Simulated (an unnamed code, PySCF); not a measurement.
Gas-phase reaction (SMILES): FC(F)(F)[Si](F)(F)F [trifluoro(trifluoromethyl)silane] + F (HF) -> F[Si](F)(F)F [tetrafluorosilane] + FC(F)F; hydrogen fluoride cleaves one Si-C bond, a model of a ligand-exchange step.

Each molecule is optimised on its own at B3LYP-D3(BJ)/def2-TZVP (unnamed code), one conformer each, not searched for the lowest. Valence correlation only, unless marked. No spin-orbit coupling. No relativistic terms. CBS(X,Y): correlation extrapolated as X^-3; Hartree-Fock from the larger set. The bracket is a focal-point correction in the basis named. Thermal terms are rigid-rotor harmonic-oscillator values from B3LYP-D3(BJ) frequencies (PySCF) at 298.15 K and 1 atm. 1 Eh = 627.5095 kcal/mol.

| species | E, RI-MP2/CBS(aug-cc-pV(T+d)Z,aug-cc-pV(Q+d)Z)+[CCSD(T)-MP2]/aug-cc-pV(T+d)Z (unnamed code) (Eh) | E, r2SCAN-D4/def2-TZVPD (unnamed code + dftd4) (Eh) | H - E (Eh) |
|---|---|---|---|
| FC(F)(F)[Si](F)(F)F | -926.08554 | -926.89186 | 0.03268 |
| F (HF) | -100.39388 | -100.44728 | 0.01259 |
| F[Si](F)(F)F | -688.52919 | -689.16010 | 0.01842 |
| FC(F)F | -338.02586 | -338.25293 | 0.02949 |

Question: Work out ΔE and ΔH at 298.15 K at the first level, then ΔH at the second.

Answer: 
1. ΔE = [(-688.52919) + (-338.02586)] - [(-926.08554) + (-100.39388)] = -0.07563 Eh = -47.5 kcal/mol at RI-MP2/CBS(aug-cc-pV(T+d)Z,aug-cc-pV(Q+d)Z)+[CCSD(T)-MP2]/aug-cc-pV(T+d)Z.
2. The terms H - E add up to 0.00264 Eh, so ΔH = (-0.07563 + (0.00264))×627.5095 = -45.8 kcal/mol.
3. At r2SCAN-D4/def2-TZVPD the same steps give ΔE = -46.4 and ΔH = -44.7 kcal/mol, a shift of +1.1 from the first level.
4. These values are not checked against measurement here, since the tables used lack a sound gas-phase enthalpy of formation for at least one species.
